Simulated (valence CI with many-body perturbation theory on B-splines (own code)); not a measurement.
Values are calculated unless marked as measured or tabulated.
# Basis-set convergence for Ts111+

Level of theory: relativistic CI+MBPT: four valence electrons over a frozen Dirac-Fock core [He], radial functions for each j: 9 s, 9 p, 8 d, 6 f, 3 g, 1 h, with the one-electron correlation potential Σ1, the two-electron term Σ2, the three-electron term Σ3, Breit, model QED; selected CI, second order for the rest, scaled by the run's own slope (own B-spline code, finite nucleus).

The last digits are not significant, and no measured levels were compared; by estimate large intervals hold to a few tenths of a per cent, small ones and those within an open d or f shell to about a per cent. The start configuration was taken from a lighter ion of the sequence.

The reference run has the lowest level (2s^2 2p1/2^2) J=0 and an ionisation energy of 59798.3 eV. Its largest variational space holds 20000 state functions.

Levels are named by their leading jj configuration (3d3/2^4 stands for four electrons in 3d with j = 3/2), which in mixed levels can hold well under half, so a name can repeat and another be missing. Letters in brackets count levels of one name in rising energy.

Changed runs:
A. basis 6 s, 6 p, 5 d, 3 f, 1 g
B. basis 5 s, 5 p, 4 d, 2 f

Excitation energies of the reference run in Ry, and shifts in cm⁻¹:

| Level | Reference | A | B |
| --- | --- | --- | --- |
| (2s^2 2p1/2 2p3/2) J=1 | 1064.8 | +2412 | +2918 |
| (2s^2 2p1/2 2p3/2) J=2 | 1065.2 | +2813 | +3676 |
| (2s 2p1/2^2 2p3/2) J=2 | 1098.9 | +2190 | +2154 |
| (2s 2p1/2^2 2p3/2) J=1 | 1112.2 | +2110 | +2189 |
| (2s^2 2p3/2^2) J=2 | 2143.0 | +3816 | +4494 |
| (2s^2 2p3/2^2) J=0 | 2152.6 | +3513 | +4157 |
| (2s 2p1/2 2p3/2^2) J=2 [a] | 2163.9 | +3456 | +3442 |
| (2s 2p1/2 2p3/2^2) J=3 | 2166.0 | +4825 | +5424 |
| (2s 2p1/2 2p3/2^2) J=0 | 2179.5 | +2826 | +2791 |
| (2s 2p1/2 2p3/2^2) J=2 [b] | 2181.7 | +4288 | +4968 |
| (2s 2p1/2 2p3/2^2) J=1 [a] | 2182.1 | +4229 | +4561 |
| (2s 2p1/2 2p3/2^2) J=1 [b] | 2182.2 | +4279 | +4604 |
| Ionisation energy (eV) | 59798.3 | +0.36 | +0.39 |

Cost: 3 timed runs behind this needed 4.6 to 16 s of wall time each, on one thread of Arm Neoverse V1. The hosts were shared with other jobs.
